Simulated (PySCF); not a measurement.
# NMR data sheet: C$_{4}$H$_{8}$N$_{2}$Si$_{2}$

```
Formula                               : C4H8N2Si2
SMILES                                : CC#C[SiH2][Si@@H](N)C#N
Point group of the computed structure : C1
Degrees of unsaturation               : 4
Carbon signals                        : 4
Proton signals                        : 5
```

Bonds (- single, = double, # triple, : aromatic): C1-C2, C2#C3, C3-Si4, Si4-Si5, Si5-N6, Si5-C7, C7#N8. C1 carries H9, H10, H11; Si4 carries H12, H13; Si5 carries H14; N6 carries H15, H16. Stereochemistry as in CC#C[SiH2][Si@@H](N)C#N. H13 is pro-R; H12 is pro-S.

- shieldings: GIAO PBE0/pcSseg-1
- geometry from GFN2-xTB
- code: PySCF
- one computed conformer, averaged over atoms made equivalent by symmetry, fast rotation or ring inversion, no relativistic terms, in vacuum

Shifts are taken against calculated references (same method and geometry level): ¹H (σ = 31.72 ppm), ¹³C (σ = 186.93 ppm), ²⁹Si (σ = 349.16 ppm) vs TMS; ¹⁵N (σ = 267.73 ppm) against NH3.

| carbon | δC, type | δH (multiplicity) | HMBC from (2–3 bonds) | span of the C tensor (ppm) |
| --- | --- | --- | --- | --- |
| C1 | 6.4, CH3 | 2.16 (s) | – | 26 |
| C2 | 118.5, C | – | H12, H13, H9/H10/H11 | 298 |
| C3 | 74.4, C | – | H14, H12, H13, H9/H10/H11 | 238 |
| C7 | 127.5, C | – | H14, H12, H13 | 348 |

Other nuclei:
```csv
atoms,nucleus,environment,δ (ppm),σ (ppm)
H14,¹H,"hydrogen on a silicon bonded to C, N, Si",4.92,26.80
H12,¹H,"hydrogen on a silicon bonded to C, Si",4.44,27.27
H13,¹H,"hydrogen on a silicon bonded to C, Si",4.40,27.31
H15/H16,¹H,hydrogen on a nitrogen bonded to Si,0.85,30.86
Si5,²⁹Si,"silicon bonded to C, N, Si, H",-66.8,416.0
Si4,²⁹Si,"silicon bonded to C, Si, 2 H",-100.1,449.3
N8,¹⁵N,nitrile nitrogen,356.7,-89.0
N6,¹⁵N,"nitrogen bonded to Si, 2 H",11.9,255.8
```

Carbon types of the structure: 3 × C, 1 × CH3, leaving 5 H on heteroatoms. δC 127.5: nitrile carbon; typical of a nitrile. δC 118.5, 74.4: alkyne carbon. δC 6.4: propargylic methyl carbon; aliphatic region, no heteroatom directly attached. δH 4.44, 4.40: hydrogen on a silicon bonded to C, Si. δH 0.85: hydrogen on a nitrogen bonded to Si; exchangeable, gas-phase position.

Exchangeable OH/NH protons stand at their gas-phase positions; hydrogen bonding in a real sample shifts them, mostly to higher δ. Shifts are as computed. Against solution values, carbons near 30 ppm lie about +3 ppm off and those near 130 ppm about +5 ppm. Of 1309 compounds with measured shifts, 239 miss one by over three times the rms of a fit or turn the order of signals round; such compounds aren't used in these exercises. Experimental scales use liquid or dissolved standards, which lie at an offset from isolated NH3 (liquid NH3: subtract about 20 ppm). Unscaled 15N shifts of sp2 nitrogen come out 20 to 40 ppm too high even then. No couplings were computed; multiplicities are counted from neighbouring protons, with m where these are inequivalent, close in shift, in a saturated or five-membered ring or joined by F or P, and br s for small geminal =CH2 splittings.

Cost: the PBE0/pcSseg-1 NMR shielding run behind this (16 atoms in its input) took 32 s of wall time on one thread of Arm Neoverse V1, with a peak memory of 0.8 GiB. The host was shared, so the time is rough.
